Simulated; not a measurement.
Pa36+, configuration [Xe] 6s1 (not the ground configuration).

Calculated with a radial shooting solver on a logarithmic mesh with Libxc functionals: scalar-relativistic Kohn-Sham, LDA (Slater exchange, Perdew-Wang correlation), spin-unpolarised, spherical densities, finite nucleus; Fermi nuclear charge, rms radius 5.6995 fm.

Energy parts (hartree):
total: -26341.0270
kinetic: 30955.5761
electron-nucleus: -63583.1571
Hartree: 6668.0959
exchange-correlation: -381.5419

Orbitals (lengths in bohr, moments of r in powers of bohr; <r^-3> diverges for s and p1/2; r(max) is where P^2 peaks):
| orbital | occ. | eigenvalue (hartree) | r(max) | <r^-3> |
|---|---|---|---|---|
| 1s | 2 | -4201.511 | 0.008298 | - |
| 2s | 2 | -829.0568 | 0.04918 | - |
| 2p | 6 | -701.4615 | 0.04188 | 45240 |
| 3s | 2 | -251.3590 | 0.1389 | - |
| 3p | 6 | -215.7144 | 0.1413 | 11060 |
| 3d | 10 | -184.4235 | 0.1154 | 1239 |
| 4s | 2 | -100.2652 | 0.3009 | - |
| 4p | 6 | -87.70886 | 0.3174 | 3402 |
| 4d | 10 | -75.50004 | 0.3145 | 368.4 |
| 5s | 2 | -50.70870 | 0.5656 | - |
| 5p | 6 | -45.57847 | 0.6034 | 1267 |
| 5d | 0 | -40.26712 | 0.6292 | 136.4 |
| 6s | 1 | -30.61225 | 0.9458 | - |
| 6p | 0 | -28.09718 | 1.007 | 602.1 |
| 7s | 0 | -20.52236 | 1.435 | - |

The highest occupied level is 6s at -833.00 eV. The configuration is held as typed, so some empty levels lie below it. The density falls to 0.001 e/bohr^3 at r = 1.64 bohr. Summed over all electrons, <r^2> = 6.680 bohr^2, which gives a Langevin (diamagnetic) susceptibility term of -5.29 x 10^-6 cm^3/mol.

The calculation behind this took 0.09 s on one thread (processor not recorded).
